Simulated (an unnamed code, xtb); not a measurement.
One start relaxed at several levels (xtb for GFN2-xTB, else the unnamed code in def2-TZVP with def2 ECPs; the unnamed code runs restricted): SnF3(CH3), start shape: trigonal monopyramidal, F at the apex.

```xyz
8

Sn    -0.8762     0.3324    -0.2694
F     -0.2858     1.5837     1.0477
F     -0.9770     1.7377    -1.5594
F     -2.3968    -0.0852     0.8088
C      0.9023    -0.7510    -0.0372
H      0.8936    -1.6123    -0.7053
H      1.7517    -0.1123    -0.2796
H      0.9881    -1.0929     0.9943
```
Charge 0, spin multiplicity 1.

The start has about Cs symmetry, which a relaxation tends to keep; saddle points are then followed down their imaginary modes, and whether a run stops on one can hang on numerical noise. Bonds are judged by distance (1.2 times the sum of covalent radii, 1.32 for bridging hydrogen, 1.5 where pieces are held stiffly; atoms across a flat four-ring of two O, N, S or halogen bridges, and doubly bridged s-block atoms, are not joined).

| level | first stationary point | lowering from it (kcal/mol) | final structure | point group | C–Sn bonds (Å) | F–Sn bonds (Å) | C–H bonds (Å) | lowest mode (cm⁻¹) | rough cost (core-s, shared machine) |
|---|---|---|---|---|---|---|---|---|---|
| GFN2-xTB | probably a shallow saddle point (33i cm⁻¹; another run reaches a lower structure with the same bonds) | 0.1 | same bonds, four-coordinate with largest angles of 115° and 115° | C3 (methyl group twisted along an almost flat torsion; the departure from C3v may only reflect where the relaxation stopped) | 2.187 | 1.968 | 1.084 | 27 | - |
| PBE-D3(BJ) | minimum | 0.0 | ? | ? | ? | ? | ? | 27 | 80 |

Problem. Estimate the withheld PBE-D3(BJ) entries.

Solution. 
- PBE-D3(BJ), final structure: same bonds, tetrahedral
- PBE-D3(BJ), point group: C3v
- PBE-D3(BJ), C–Sn bonds (Å): 2.129
- PBE-D3(BJ), F–Sn bonds (Å): 1.926 to 1.927
- PBE-D3(BJ), C–H bonds (Å): 1.095
